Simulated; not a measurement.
Species: Cf III. Configuration: [Rn] 5f10. Calculated with a radial shooting solver on a logarithmic mesh with Libxc functionals: scalar-relativistic Kohn-Sham, SCAN, spin-polarised, spherical densities, finite nucleus; open shells are filled with parallel spins first (spin-orbit coupling, left out, can overturn this in heavy ions); meta-GGA in the generalised Kohn-Sham scheme; Fermi nuclear charge, rms radius 5.84 fm (estimated from 0.836 A^(1/3) + 0.57 fm).

Radial electron density D(r) = 4 pi r^2 rho(r):

r (bohr)   D(r) (e/bohr)   spin D(r)
0.0005908          15.96  -0.0000855
0.0007943          23.32   -0.000124
0.001068           33.53   -0.000176
0.001424           46.82   -0.000241
0.001915           64.28   -0.000324
0.002575           85.23   -0.000417
0.003461           108.0   -0.000510
0.004617           128.3   -0.000590
0.006207           142.1   -0.000665
0.008345           144.0   -0.000797
0.01113            135.1    -0.00116
0.01496            126.1    -0.00204
0.02012            135.3    -0.00351
0.02683            167.1    -0.00473
0.03608            195.3    -0.00364
0.04851            182.9     0.00275
0.06521            156.1      0.0243
0.08698            173.5       0.106
0.1169             189.0       0.363
0.1572             139.2       0.818
0.2097             125.6        1.09
0.2819             139.8       0.629
0.3791             84.60     -0.0206
0.5056             49.98       0.876
0.6797             45.88        3.24
0.9139             29.35        4.06
1.229              17.10        2.83
1.639              9.489        1.30
2.203              3.382       0.380
2.962             0.6391      0.0644
3.951            0.06366     0.00657
5.312           0.002967    0.000236

D(r) has 4 maxima, at r = 0.00752, 0.0385, 0.109, 0.264 bohr, and minima at 0.0156, 0.0679, 0.191 bohr, inside which lie 1.82, 10.71, 30.30 electrons.

Cost: the calculation behind this took 0.46 s (wall time) on one thread (processor not recorded).
